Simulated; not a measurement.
Relaxation of H2OSi3 (drawn as [SiH]O[Si]#[SiH]). Method: PBE0/def2-TZVP, restricted.

Input:
```yaml
crystal:
  periodic: [false, false, false]
  atoms:
    - { symbol: Si, position_ang: [0.5084, -0.4666, 0.0986] }
    - { symbol: O, position_ang: [-1.0087, -1.2355, 0.4495] }
    - { symbol: Si, position_ang: [-2.4205, -0.2698, 0.7507] }
    - { symbol: Si, position_ang: [2.173, 0.3794, -0.2866] }
    - { symbol: H, position_ang: [-2.709, 0.5605, -0.4284] }
    - { symbol: H, position_ang: [3.4568, 1.032, -0.5837] }
basis:
  gaussian: { orbitals: def2-TZVP }
hamiltonian:
  xc: pbe0
magnetization:
  spin_polarized: false
relax:
  f_tol: 0.004
  max_steps: 150
  escape_saddle: false
```

Output:

```
[...]
reference -25699.55978864 eV, -944.4414024452 hartree; 26, 26 occupied and 128, 128 virtual orbitals, 1043 factors
relax step  26: F+E_penalty+E_count = -25699.55976027 eV  Δ(F+E_penalty+E_count) = +2.449e-3 eV  max|allowed force component| = 5.134e-1 eV/Å  Δτ_max = 0.1005 Å  (33 SCF iters, rejected (line search))
these checks for a lower state are left out or cut short: starts, cluster_reference, orbital_swaps, neighbouring_geometries, increment
integrals: 0.07 GiB planned
1043 factors; their error is unknown
mean field: 0.65 GiB planned
mean field -25699.56871121 eV, -944.4417303435 hartree, gradient 2.7e-5 eV, S^2 0.000000; 0 other end points of the search recorded, 0 dependent functions left out
the calculation of the forces begins
reference -25699.56873989 eV, -944.4417313977 hartree; 26, 26 occupied and 128, 128 virtual orbitals, 1043 factors
relax step  27: F+E_penalty+E_count = -25699.56871121 eV  Δ(F+E_penalty+E_count) = -6.502e-3 eV  max|allowed force component| = 2.920e-2 eV/Å  Δτ_max = 0.0490 Å  (32 SCF iters, accepted)
these checks for a lower state are left out or cut short: starts, cluster_reference, orbital_swaps, neighbouring_geometries, increment
integrals: 0.07 GiB planned
1043 factors; their error is unknown
mean field: 0.65 GiB planned
mean field -25699.57083645 eV, -944.4418084449 hartree, gradient 1.8e-5 eV, S^2 0.000000; 0 other end points of the search recorded, 0 dependent functions left out
the calculation of the forces begins
reference -25699.57086439 eV, -944.4418094716 hartree; 26, 26 occupied and 128, 128 virtual orbitals, 1043 factors
relax step  28: F+E_penalty+E_count = -25699.57083645 eV  Δ(F+E_penalty+E_count) = -2.125e-3 eV  max|allowed force component| = 3.112e-2 eV/Å  Δτ_max = 0.0711 Å  (32 SCF iters, accepted)
these checks for a lower state are left out or cut short: starts, cluster_reference, orbital_swaps, neighbouring_geometries, increment
integrals: 0.07 GiB planned
1043 factors; their error is unknown
mean field: 0.65 GiB planned
mean field evaluation 224: about -25699.5719 eV, gradient 1.3e-5 eV
mean field -25699.57191859 eV, -944.4418482127 hartree, gradient 1.3e-5 eV, S^2 0.000000; 0 other end points of the search recorded, 0 dependent functions left out
the calculation of the forces begins
reference -25699.57194678 eV, -944.4418492486 hartree; 26, 26 occupied and 128, 128 virtual orbitals, 1043 factors
relax step  29: F+E_penalty+E_count = -25699.57191859 eV  Δ(F+E_penalty+E_count) = -1.082e-3 eV  max|allowed force component| = 1.411e-1 eV/Å  Δτ_max = 0.1485 Å  (38 SCF iters, accepted)
these checks for a lower state are left out or cut short: starts, cluster_reference, orbital_swaps, neighbouring_geometries, increment
integrals: 0.07 GiB planned
1043 factors; their error is unknown
mean field: 0.65 GiB planned
mean field -25699.57391378 eV, -944.4419215347 hartree, gradient 1.4e-5 eV, S^2 0.000000; 0 other end points of the search recorded, 0 dependent functions left out
the calculation of the forces begins
reference -25699.57394217 eV, -944.4419225780 hartree; 26, 26 occupied and 128, 128 virtual orbitals, 1043 factors
relax step  30: F+E_penalty+E_count = -25699.57391378 eV  Δ(F+E_penalty+E_count) = -1.995e-3 eV  max|allowed force component| = 1.903e-1 eV/Å  Δτ_max = 0.0251 Å  (32 SCF iters, accepted)
these checks for a lower state are left out or cut short: starts, cluster_reference, orbital_swaps, neighbouring_geometries, increment
integrals: 0.07 GiB planned
1043 factors; their error is unknown
mean field: 0.65 GiB planned
mean field -25699.57646359 eV, -944.4420152385 hartree, gradient 1.4e-5 eV, S^2 0.000000; 0 other end points of the search recorded, 0 dependent functions left out
the calculation of the forces begins
reference -25699.57649188 eV, -944.4420162780 hartree; 26, 26 occupied and 128, 128 virtual orbitals, 1043 factors
relax step  31: F+E_penalty+E_count = -25699.57646359 eV  Δ(F+E_penalty+E_count) = -2.550e-3 eV  max|allowed force component| = 1.802e-2 eV/Å  Δτ_max = 0.0579 Å  (33 SCF iters, accepted)
these checks for a lower state are left out or cut short: starts, cluster_reference, orbital_swaps, neighbouring_geometries, increment
integrals: 0.07 GiB planned
1043 factors; their error is unknown
mean field: 0.65 GiB planned
mean field -25699.57725505 eV, -944.4420443239 hartree, gradient 2.6e-5 eV, S^2 0.000000; 0 other end points of the search recorded, 0 dependent functions left out
the calculation of the forces begins
reference -25699.57728337 eV, -944.4420453646 hartree; 26, 26 occupied and 128, 128 virtual orbitals, 1043 factors
relax step  32: F+E_penalty+E_count = -25699.57725505 eV  Δ(F+E_penalty+E_count) = -7.915e-4 eV  max|allowed force component| = 5.159e-2 eV/Å  Δτ_max = 0.0673 Å  (31 SCF iters, accepted)
these checks for a lower state are left out or cut short: starts, cluster_reference, orbital_swaps, neighbouring_geometries, increment
integrals: 0.07 GiB planned
1043 factors; their error is unknown
mean field: 0.65 GiB planned
mean field -25699.57751178 eV, -944.4420537588 hartree, gradient 1.2e-5 eV, S^2 0.000000; 0 other end points of the search recorded, 0 dependent functions left out
the calculation of the forces begins
reference -25699.57754066 eV, -944.4420548198 hartree; 26, 26 occupied and 128, 128 virtual orbitals, 1043 factors
relax step  33: F+E_penalty+E_count = -25699.57751178 eV  Δ(F+E_penalty+E_count) = -2.567e-4 eV  max|allowed force component| = 5.993e-2 eV/Å  Δτ_max = 0.0568 Å  (32 SCF iters, accepted)
these checks for a lower state are left out or cut short: starts, cluster_reference, orbital_swaps, neighbouring_geometries, increment
integrals: 0.07 GiB planned
1043 factors; their error is unknown
mean field: 0.65 GiB planned
mean field evaluation 256: about -25699.5777 eV, gradient 1.5e-1 eV
mean field -25699.57771243 eV, -944.4420611322 hartree, gradient 1.2e-5 eV, S^2 0.000000; 0 other end points of the search recorded, 0 dependent functions left out
the calculation of the forces begins
reference -25699.57774131 eV, -944.4420621937 hartree; 26, 26 occupied and 128, 128 virtual orbitals, 1043 factors
relax step  34: F+E_penalty+E_count = -25699.57771243 eV  Δ(F+E_penalty+E_count) = -2.006e-4 eV  max|allowed force component| = 4.123e-2 eV/Å  Δτ_max = 0.0156 Å  (33 SCF iters, accepted)
these checks for a lower state are left out or cut short: starts, cluster_reference, orbital_swaps, neighbouring_geometries, increment
integrals: 0.07 GiB planned
1043 factors; their error is unknown
mean field: 0.65 GiB planned
mean field -25699.57789035 eV, -944.4420676709 hartree, gradient 1.3e-5 eV, S^2 0.000000; 0 other end points of the search recorded, 0 dependent functions left out
the calculation of the forces begins
reference -25699.57791916 eV, -944.4420687297 hartree; 26, 26 occupied and 128, 128 virtual orbitals, 1043 factors
relax step  35: F+E_penalty+E_count = -25699.57789035 eV  Δ(F+E_penalty+E_count) = -1.779e-4 eV  max|allowed force component| = 1.261e-2 eV/Å  Δτ_max = 0.0115 Å  (32 SCF iters, accepted)
these checks for a lower state are left out or cut short: starts, cluster_reference, orbital_swaps, neighbouring_geometries, increment
integrals: 0.07 GiB planned
1043 factors; their error is unknown
mean field: 0.65 GiB planned
mean field -25699.57789602 eV, -944.4420678791 hartree, gradient 1.2e-5 eV, S^2 0.000000; 0 other end points of the search recorded, 0 dependent functions left out
the calculation of the forces begins
reference -25699.57792481 eV, -944.4420689372 hartree; 26, 26 occupied and 128, 128 virtual orbitals, 1043 factors
relax step  36: F+E_penalty+E_count = -25699.57789602 eV  Δ(F+E_penalty+E_count) = -5.666e-6 eV  max|allowed force component| = 3.847e-3 eV/Å  Δτ_max = 0.0020 Å  (34 SCF iters, accepted)
integrals: 0.07 GiB planned
1043 factors; their error is unknown
mean field: 0.65 GiB planned
mean field evaluation 288: about -25699.5779 eV, gradient 1.1e-2 eV
mean field -25699.57789602 eV, -944.4420678791 hartree, gradient 1.3e-5 eV, S^2 0.000000; 1 other end points of the search recorded, 0 dependent functions left out
the calculation of the forces begins
reference -25699.57792481 eV, -944.4420689372 hartree; 26, 26 occupied and 128, 128 virtual orbitals, 1043 factors
Total energy: -25699.57792481 eV, -944.4420689372 hartree
Atom 0 at     0.761093     0.623568    -0.214992 Å, force     0.002187     0.000387    -0.000419 eV/Å
Atom 1 at    -0.677181    -0.053132     0.073324 Å, force    -0.003847    -0.002414     0.000776 eV/Å
Atom 2 at    -1.949875    -1.063700     0.425633 Å, force     0.001478     0.001427    -0.000387 eV/Å
Atom 3 at     2.824800     0.960466    -0.479447 Å, force     0.001392     0.000023     0.000025 eV/Å
Atom 4 at    -3.044371     0.002929     0.269564 Å, force    -0.000966    -0.000201     0.000199 eV/Å
Atom 5 at     2.085532    -0.470131    -0.073983 Å, force    -0.000244     0.000778    -0.000194 eV/Å
Dipole moment:    -0.285796    -0.071219     0.042214 e Å
```

Vibrations at the relaxed geometry, end of the output:

```
mean field -25699.57791226 eV, -944.4420684760 hartree, gradient 1.7e-6 eV, S^2 0.000000; 0 other end points of the search recorded, 0 dependent functions left out
the calculation of the forces begins
reference -25699.57794055 eV, -944.4420695158 hartree; 26, 26 occupied and 128, 128 virtual orbitals, 1043 factors
Total energy: -25699.57794213 eV, -944.4420695737 hartree
Atom 0 at     0.761093     0.623568    -0.214992 Å, force     0.002154     0.000429    -0.000494 eV/Å
Atom 1 at    -0.677181    -0.053132     0.073325 Å, force    -0.003835    -0.002372     0.000886 eV/Å
Atom 2 at    -1.949875    -1.063700     0.425633 Å, force     0.001498     0.001421    -0.000436 eV/Å
Atom 3 at     2.824800     0.960466    -0.479447 Å, force     0.001396    -0.000006     0.000030 eV/Å
Atom 4 at    -3.044371     0.002929     0.269564 Å, force    -0.000963    -0.000227     0.000196 eV/Å
Atom 5 at     2.085532    -0.470131    -0.073983 Å, force    -0.000250     0.000755    -0.000183 eV/Å
Dipole moment:    -0.285790    -0.071220     0.042215 e Å
Vibrations: 42.57 85.26 148.82 199.78 220.84 408.38 688.26 855.37 997.52 1111.11 1658.03 1982.61 cm⁻¹, zero-point energy 0.520644 eV
```

Outcome: it rearranges (formed Si1–H6); minimum. Another start of this set ends 36.5 kcal/mol lower at this level (O1[Si]2=[SiH][Si@@H]12; C1). Bonds are judged by distance (1.2 times the sum of covalent radii, 1.32 for bridging hydrogen, 1.5 where pieces are held stiffly; atoms across a flat four-ring of two O, N, S or halogen bridges, and doubly bridged s-block atoms, are not joined). Atom labels in these lines count from 1, the log counts from 0.
